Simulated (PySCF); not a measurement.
B(Cl)(vinyl)(NH2) (C2H5BClN), SMILES NB(C=C)Cl.

Geometry: PBE0-D3(BJ)/def2-SVP. The structure was generated by enumeration, and PubChem lists no compound with its InChIKey, so it may never have been made. The values are those of a single conformer.

Two levels are set side by side: TDDFT-PBE/def2-SVPD (PySCF) and TDDFT-LC-ωPBE/def2-SVPD (PySCF). Vertical, same geometry. The lowest singlet is HOMO−2→LUMO 60 %, HOMO−1→LUMO 34 % with PBE and HOMO→LUMO 63 %, HOMO−2→LUMO 17 %, HOMO−3→LUMO 11 % with the other functional; states are paired by order. Differences are taken from unrounded values.

| quantity | TDDFT-LC-ωPBE |
|---|---|
| lowest singlet excitation (eV) | 6.61 |
| lowest triplet excitation (TDA) (eV) | 3.83 |
| first bright state (f over 0.05) (eV) | 6.61 |
| its oscillator strength | 0.18 |

Question: What does TDDFT-PBE give, and how far is it from TDDFT-LC-ωPBE? (The exact figures need the calculation; the answer reports its results.)

Answer: 
```json
[
 {"quantity": "lowest singlet excitation (eV)", "TDDFT-PBE": "5.26", "TDDFT-PBE minus TDDFT-LC-ωPBE": "-1.35"},
 {"quantity": "lowest triplet excitation (TDA) (eV)", "TDDFT-PBE": "3.96", "TDDFT-PBE minus TDDFT-LC-ωPBE": "0.14"},
 {"quantity": "first bright state (f over 0.05) (eV)", "TDDFT-PBE": "6.06", "TDDFT-PBE minus TDDFT-LC-ωPBE": "-0.55"},
 {"quantity": "its oscillator strength", "TDDFT-PBE": "0.27", "TDDFT-PBE minus TDDFT-LC-ωPBE": "0.09"}
]
```

A lower first singlet is the usual sign of a functional without exact exchange. Differences between two approximate levels are no errors against the true value.

Rough cost on one machine, each run with all the roots and properties that it gave: TDDFT-LC-ωPBE against TDDFT-PBE about 5 times.
